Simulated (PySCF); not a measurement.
Harmonic spectrum computed at PBE0 in the def2-TZVP basis family (core potentials from Rb on, PySCF, no spin–orbit coupling):

```
symmetry  ω (cm⁻¹)  IR (km/mol, summed over degenerate members)
      e'       428                                         60.2
     a''       441                                          329
     e''       535                                          0.0
     a''       675                                         87.1
      a'       886                                          0.0
      e'      1018                                          343
      a'      1019                                          0.0
      e'      1470                                          814
      e'      3904                                          225
      a'      3905                                          0.0
```

**Question.** Which molecule gave it? In each, all ligands are bound to the one heavy central atom.
A. C(OH)₃ (doublet)
B. As(OH)₃ (singlet)
C. N(OH)₃ (singlet)
D. B(OH)₃ (singlet)

**Answer.** D. It has C3h symmetry with B–O 1.366 Å (×3), O–H 0.960 Å (×3).

Timing: 4 timed runs behind this (inputs of 7 atoms) took 60 s to 4.7 min of wall time each, on 4 threads of various AMD EPYC and Arm Neoverse processors. The hosts were shared, so the times are rough.
